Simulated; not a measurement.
Question: All-electron atom: Cm4+ in [Xe] 4f14 5d10 5f6 6p6 7s2 (not the ground configuration). Method: Dirac Kohn-Sham, BP86, spin-unpolarised, spherical densities, finite nucleus; open shells are shared between the two j in proportion to 2j + 1; Fermi nuclear charge, rms radius 5.8153 fm; computed with a radial shooting solver on a logarithmic mesh with Libxc functionals.

Spin-orbit splittings of the eigenvalues, e(l+1/2) - e(l-1/2), with zeta = 2 splitting/(2l+1) and mean radii in bohr:

| shell | occ. | splitting (eV) | zeta (eV) | <r> j=l-1/2 | <r> j=l+1/2 |
|---|---|---|---|---|---|
| 2p | 6 | 4741 | 3160 | 0.04254 | 0.05333 |
| 3p | 6 | 1104 | 736.3 | 0.1292 | 0.1485 |
| 3d | 10 | 218.5 | 87.41 | 0.1278 | 0.1334 |
| 4p | 6 | ? | ? | 0.2961 | 0.3336 |
| 4d | 10 | 53.30 | 21.32 | 0.3286 | 0.3396 |
| 4f | 14 | 14.39 | 4.113 | 0.3249 | 0.3302 |
| 5p | 6 | 73.49 | 48.99 | 0.6344 | 0.7131 |
| 5d | 10 | 11.08 | 4.433 | 0.7847 | 0.8112 |
| 5f | 6 | 1.647 | 0.4706 | 1.091 | 1.112 |
| 6p | 6 | 14.29 | 9.524 | 1.417 | 1.606 |
| 6d | 0 | 1.546 | 0.6183 | 2.027 | 2.094 |

Estimate the 4p splitting.

Answer: 294.1 eV (zeta = 196.1 eV).

The run behind this took 0.28 s (wall time) on one thread (processor not recorded).
